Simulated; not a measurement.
Values are calculated unless marked as measured or tabulated.
Problem. Coulomb parameter of the 5f shell of the californium ion Cf3+ in the model configuration [Rn] 5f7 7p2, as a second difference U = [E(n + 0.5) + E(n - 0.5) - 2 E(n)] / (0.5)^2 with all orbitals relaxed. "Bare": the charge of the atom changes with n. "Screened": the 7p shell takes up the change at fixed total charge, which measures U(5f,5f) + U(7p,7p) - 2 U(5f,7p). Level of theory: Dirac Kohn-Sham, PBE, spin-unpolarised, spherical densities, point nucleus; open shells are shared between the two j in proportion to 2j + 1 (a radial shooting solver on a logarithmic mesh with Libxc functionals). Estimate both.

Solution. U(bare) = 16.302 eV, U(screened by 7p) = 6.460 eV.

Run times: 5 timed runs behind this took 0.29 to 0.31 s of wall time each (median 0.29 s), on one thread (processor not recorded).
